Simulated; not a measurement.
`[CH3][Zn][Te][GeH2][F]` + `CBr` → `[F][GeH2][Br]` + `[CH3][Zn][Te]C`  (formal exchange of groups at a Ge–Te bond)

Computed with an electronic-structure code on PBE0-D4/def2-TZVP structures; ΔE is electronic, products minus reactants. CCSD(T)/CBS is the MP2 limit (def2-TZVPP, def2-QZVPP) plus CCSD(T) − MP2 in def2-TZVPP, frozen cores. Functionals use def2-TZVPP. Elements past krypton have def2 core potentials. For Br, Ge, Te outer-core shells are correlated without core-valence functions, which leaves a few kJ/mol of doubt a bond. Scalar relativity is left out up to krypton. One conformer a species, not always the lowest.

CCSD(T)/CBS gives -0.05 eV.

**Question.** Another level gave -0.04 eV. Which?
A. B2PLYP/def2-TZVPP
B. BLYP/def2-TZVPP
C. LDA (SPW92)/def2-TZVPP
D. ωB97X-V/def2-TZVPP

**Answer.** D. ωB97X-V -0.04, B2PLYP -0.09, BLYP -0.14, LDA (SPW92) 0.01 eV.

Largest T1 diagnostic among the species: 0.012.

The D4 term adds +0.04 eV with B3LYP and +0.02 eV with PBE0; it sums over pairs of atoms, weighted by their polarisabilities, and B3LYP, whose exchange is more repulsive, gets the larger term. From BLYP to BHLYP (50 % exact exchange), in def2-TZVPP and without D4, ΔE moves by +0.05 eV.

B3LYP here is the variant with VWN-RPA as its local correlation; programs differ in this.

CCSD(T)/CBS has its own doubt, a few kJ/mol and more with outer-core shells, so smaller differences from it don't rank the levels.

Wall times of runs on species here: PBE0-D4/def2-TZVP vibrational analysis (4 runs), 26 s to 2.1 min each. They ran on 2 to 4 threads of AMD EPYC 7R13 or Intel Xeon Platinum 8488C (where recorded), plus one NVIDIA H100 GPU for one of the runs. Some shared hosts and GPUs; development build.
